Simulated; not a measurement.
Values are calculated unless marked as measured or tabulated.
Al4+, configuration [He] 2s2 2p5 (the NIST ground configuration).

Level of theory: scalar-relativistic Kohn-Sham, LDA (Slater exchange, Perdew-Wang correlation), spin-polarised, spherical densities, point nucleus; open shells are filled with parallel spins first (a radial shooting solver on a logarithmic mesh with Libxc functionals).

Energy parts (eV):
total: -6404.729
kinetic: 6412.568
electron-nucleus: -14720.651
Hartree: 2329.151
exchange-correlation: -425.797

Orbitals (lengths in bohr, moments of r in powers of bohr):
| orbital | occ. | eigenvalue (eV) | <r> |
|---|---|---|---|
| 1s up | 1 | -1584.404 | 0.1206 |
| 1s down | 1 | -1582.705 | 0.1205 |
| 2s up | 1 | -176.9045 | 0.6043 |
| 2s down | 1 | -174.0917 | 0.6076 |
| 2p up | 3 | -140.1574 | 0.5638 |
| 2p down | 2 | -137.0451 | 0.5688 |
| 3s up | 0 | -47.8159 | 1.794 |
| 3s down | 0 | -47.3788 | 1.808 |
| 3p up | 0 | -39.4655 | 1.924 |
| 3p down | 0 | -39.0515 | 1.943 |

The highest occupied level is 2p down at -137.05 eV. Spin moment in Bohr magnetons: 1.

Run time: the run behind this took 0.09 s (wall time) on one thread (processor not recorded).
